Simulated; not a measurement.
All-electron atom: Rg I in [Rn] 5f14 6d8 7s1 7p2 (a chosen configuration; the ground configuration is not known).

Calculated with a radial shooting solver on a logarithmic mesh with Libxc functionals: scalar-relativistic Kohn-Sham, PBE, spin-polarised, spherical densities, point nucleus; open shells are filled with parallel spins first (spin-orbit coupling, left out, can overturn this in heavy ions).

Energy parts (hartree):
total: -45923.5683
kinetic: 61410.7890
electron-nucleus: -123011.3073
Hartree: 16349.5928
exchange-correlation: -672.6428

Orbitals (lengths in bohr, moments of r in powers of bohr; <r^-3> diverges for s and p1/2):
1s up: occ. 1; eigenvalue (hartree) -6944.107; <r^4> 6.430e-08
1s down: occ. 1; eigenvalue (hartree) -6944.106; <r^4> 6.430e-08
2s up: occ. 1; eigenvalue (hartree) -1407.845; <r^4> 7.886e-06
2s down: occ. 1; eigenvalue (hartree) -1407.842; <r^4> 7.886e-06
2p up: occ. 3; eigenvalue (hartree) -1055.901; <r^-3> 111500; <r^4> 9.648e-06
2p down: occ. 3; eigenvalue (hartree) -1055.898; <r^-3> 111500; <r^4> 9.648e-06
3s up: occ. 1; eigenvalue (hartree) -376.0597; <r^4> 0.0002819
3s down: occ. 1; eigenvalue (hartree) -376.0580; <r^4> 0.0002819
3p up: occ. 3; eigenvalue (hartree) -282.2676; <r^-3> 29240; <r^4> 0.0004214
3p down: occ. 3; eigenvalue (hartree) -282.2660; <r^-3> 29240; <r^4> 0.0004214
3d up: occ. 5; eigenvalue (hartree) -225.9773; <r^-3> 2591; <r^4> 0.0003396
3d down: occ. 5; eigenvalue (hartree) -225.9749; <r^-3> 2591; <r^4> 0.0003396
4s up: occ. 1; eigenvalue (hartree) -106.8116; <r^4> 0.005285
4s down: occ. 1; eigenvalue (hartree) -106.8086; <r^4> 0.005285
4p up: occ. 3; eigenvalue (hartree) -76.54761; <r^-3> 8453; <r^4> 0.008661
4p down: occ. 3; eigenvalue (hartree) -76.54481; <r^-3> 8453; <r^4> 0.008661
4d up: occ. 5; eigenvalue (hartree) -55.12416; <r^-3> 705.3; <r^4> 0.01055
4d down: occ. 5; eigenvalue (hartree) -55.12091; <r^-3> 705.3; <r^4> 0.01055
4f up: occ. 7; eigenvalue (hartree) -35.07878; <r^-3> 165.4; <r^4> 0.009664
4f down: occ. 7; eigenvalue (hartree) -35.07565; <r^-3> 165.4; <r^4> 0.009663
5s up: occ. 1; eigenvalue (hartree) -27.46770; <r^4> 0.07724
5s down: occ. 1; eigenvalue (hartree) -27.46112; <r^4> 0.07724
5p up: occ. 3; eigenvalue (hartree) -17.46366; <r^-3> 2392; <r^4> 0.1430
5p down: occ. 3; eigenvalue (hartree) -17.45773; <r^-3> 2392; <r^4> 0.1430
5d up: occ. 5; eigenvalue (hartree) -9.70934; <r^-3> 175.4; <r^4> 0.2482
5d down: occ. 5; eigenvalue (hartree) -9.70304; <r^-3> 175.4; <r^4> 0.2477
5f up: occ. 7; eigenvalue (hartree) -2.61230; <r^-3> 29.23; <r^4> 0.6547
5f down: occ. 7; eigenvalue (hartree) -2.60118; <r^-3> 29.33; <r^4> 0.6442
6s up: occ. 1; eigenvalue (hartree) -4.98262; <r^4> 1.395
6s down: occ. 1; eigenvalue (hartree) -4.96060; <r^4> 1.380
6p up: occ. 3; eigenvalue (hartree) -2.35619; <r^-3> 461.7; <r^4> 3.706
6p down: occ. 3; eigenvalue (hartree) -2.31476; <r^-3> 468.5; <r^4> 3.615
6d up: occ. 5; eigenvalue (hartree) -0.48637; <r^-3> 18.84; <r^4> 21.02
6d down: occ. 3; eigenvalue (hartree) -0.41709; <r^-3> 19.56; <r^4> 20.40
7s up: occ. 1; eigenvalue (hartree) -0.50656; <r^4> 60.67
7s down: occ. 0; eigenvalue (hartree) -0.42335; <r^4> 63.39
7p up: occ. 2; eigenvalue (hartree) -0.12954; <r^-3> 34.37; <r^4> 442.2

The highest occupied level is 7p up at -3.525 eV. The configuration is held as typed, so some empty levels lie below it. Summed over all electrons, <r^2> = 95.80 bohr^2, which gives a Langevin (diamagnetic) susceptibility term of -75.9 x 10^-6 cm^3/mol. The density falls to 0.001 e/bohr^3 at r = 4.97 bohr. Spin moment in Bohr magnetons: 5.

Timing: the run behind this took 0.41 s of wall time on one thread (processor not recorded).
